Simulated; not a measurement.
Computed with an electronic-structure code on PBE0-D4/def2-TZVP structures; ΔE is electronic, products minus reactants. CCSD(T)/CBS is the MP2 limit (def2-TZVPP, def2-QZVPP) plus CCSD(T) − MP2 in def2-TZVPP, frozen cores. This one scheme is used for every species. Scalar relativity is left out up to krypton. One conformer a species, not always the lowest.

`[F][Zn][CH2]BCl` + H₂ → `[F][ZnH]` + `CBCl`  (hydrogenolysis of a Zn–C bond)

`[F][Zn][CH2]BCl`:

```xyz
8

F     1.343   -2.008    2.205
Zn    0.785   -0.722    1.157
C     0.208    0.751    0.035
B    -0.629    0.034   -1.010
Cl   -2.355   -0.236   -0.762
H    -0.322    1.421    0.716
H     1.138    1.190   -0.332
H    -0.168   -0.431   -2.009
```

H₂:

Cartesian coordinates in Å:
```
H 0.240 -0.108 0.264
H -0.240 0.108 -0.264
```

`[F][ZnH]`:

```xyz
3

F    -0.359    0.249   -1.610
Zn    0.017   -0.012    0.078
H     0.342   -0.237    1.532
```

`CBCl`:

Z-matrix (Å, degrees):
```
C
B 1 1.548
H 1 1.097 2 109.5
H 1 1.090 2 114.9 3 123.3
H 1 1.097 2 108.9 3 -114.1
Cl 2 1.750 1 121.7 3 -125.1
H 2 1.194 1 122.7 3 55.2
```

| species | HF/def2-TZVPP energy (Eh) |
| --- | --- |
| `[F][Zn][CH2]BCl` | -2401.19993 |
| H₂ | -1.13290 |
| `[F][ZnH]` | -1877.88659 |
| `CBCl` | -524.45928 |

(1) Work out ΔE.

Largest T1 diagnostic among the species: 0.018.

## Answers

(1) ΔE = (-1877.88659) + (-524.45928) − (-2401.19993) − (-1.13290) = -0.01304 Eh = -34.2 kJ/mol. CCSD(T)/CBS gives -0.2 kJ/mol.

The D4 term adds +7.9 kJ/mol with B3LYP and +4.2 kJ/mol with PBE0; it sums over pairs of atoms, weighted by their polarisabilities, and B3LYP, whose exchange is more repulsive, gets the larger term. In def2-TZVPP, CCSD(T) changes the Hartree–Fock value by +31.2 kJ/mol (the triples alone add +6.4 kJ/mol) and MP2 by +41.6 kJ/mol. From PBE to PBE0 (25 % exact exchange), in def2-TZVPP and without D4, ΔE moves by −3.1 kJ/mol.

B3LYP here is the variant with VWN-RPA as its local correlation; programs differ in this.

Wall-clock times of runs on species here (2 to 8 atoms): CCSD(T)/def2-QZVPP single point, 0.15 s on 2 threads; PBE0-D4/def2-TZVPP single point (4 runs), 0.05 to 4 s each on 2 to 4 threads; CCSD(T)/def2-TZVPP single point (2 runs), 0.1 to 13 s each on 2 threads; PBE0-D4/def2-TZVP relaxation (4 runs), 0.15 to 38 s each on 2 to 4 threads; MP2/def2-QZVPP single point, 9 s on 2 threads; PBE0-D4/def2-TZVP vibrational analysis (3 runs), 0.15 to 52 s each on 2 threads. They ran on AMD EPYC 7R13 or Arm Neoverse V1 (where recorded). Some hosts were shared, so the times are rough. The program was a development build.
